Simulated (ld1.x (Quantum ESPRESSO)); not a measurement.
## U TM semilocal: all-electron and pseudo phase curves

ld1.x (Quantum ESPRESSO) 7.5 input, shortened:

```
&input
   title='U', zed=92., rel=1, dft='PZ', iswitch=3,
   config='[Rn] 5f3 6d1 7s1 7p0'
 /
 &inputp
   pseudotype=1, tm=.true., lloc=2,
   nlcc=.false.
 /
4
7S  1  0   1.00   0.00  3.10  3.10  0.0
6P  2  1   6.00   0.00  2.65  2.65  0.0
5F  4  3   3.00   0.00  1.95  1.95  0.0
6D  3  2   1.00   0.00  2.85  2.85  0.0
 &test
   configts(1)='5f3 6p6 6d1 7s1 7p0'
 /
```

The phase is arctan(r·u′/u) with u = r·R(r), unwrapped; energies in Ry, scanned from -4 to 5 Ry. A pole is an energy at which the radial function vanishes at the test radius. The pseudo phase is shifted by a multiple of π to meet the all-electron one at the reference energy, and phase errors are pseudo minus all-electron; the curves can meet again beyond the range given. Levels narrower than the energy grid can be missing from the lists of poles. Where the grid stepped over a known ghost or core level, its pole and its step of π were put in at the level’s energy.

Question: For each channel, where are the poles, and over which energies does the pseudopotential scatter like the atom?

Answer:

| channel | radius (bohr) | reference energy (Ry) | poles, all-electron | poles, pseudo | unbroken range about the reference energy with phases within 0.05 rad | phase error 1 Ry above the reference energy (rad) |
| --- | --- | --- | --- | --- | --- | --- |
| s | 3.35 | -0.70 | -3.99, -3.96, 1.06 | 0.74, 3.39 | -3.8 to 0.8 | -0.029 |
| p | 3.35 | -2.17 | -2.05, 2.51 | -2.05, 1.89 | below -0.5 | -0.009 |
| d | 3.35 | -0.60 | 0.06, 4.76 | 0.05, 4.34 | below 1.5 | -0.004 |
| f | 3.35 | -0.70 | -0.64, 2.64 | -0.64, 2.80 | below 0.6 | +0.011 |

Phases in the p channel:

```
E (Ry)  all-electron  pseudo
 -4.00         1.391   1.391
 -3.76         1.381   1.381
 -3.52         1.369   1.369
 -3.28         1.354   1.353
 -3.04         1.332   1.331
 -2.80         1.297   1.296
 -2.56         1.218   1.216
 -2.32         0.697   0.690
 -2.08        -1.537  -1.537
 -1.84        -1.697  -1.699
 -1.60        -1.758  -1.761
 -1.36        -1.802  -1.808
 -1.12        -1.847  -1.857
 -0.88        -1.901  -1.918
 -0.64        -1.975  -2.007
 -0.40        -2.089  -2.158
 -0.16        -2.293  -2.465
  0.08        -2.711  -3.135
  0.32        -3.432  -3.896
  0.56        -4.008  -4.272
  0.80        -4.291  -4.448
  1.04        -4.437  -4.547
  1.28        -4.525  -4.611
  1.52        -4.583  -4.658
  1.76        -4.626  -4.695
  2.00        -4.659  -4.726
  2.24        -4.686  -4.755
  2.48        -4.709  -4.784
  2.72        -4.730  -4.815
  2.96        -4.750  -4.851
  3.20        -4.770  -4.896
  3.44        -4.790  -4.961
  3.68        -4.812  -5.068
  3.92        -4.837  -5.285
  4.16        -4.867  -5.867
  4.40        -4.905  -6.881
  4.64        -4.957  -7.362
  4.88        -5.037  -7.547
```

Run time: the run behind this needed 3.5 s on one thread (processor not recorded).
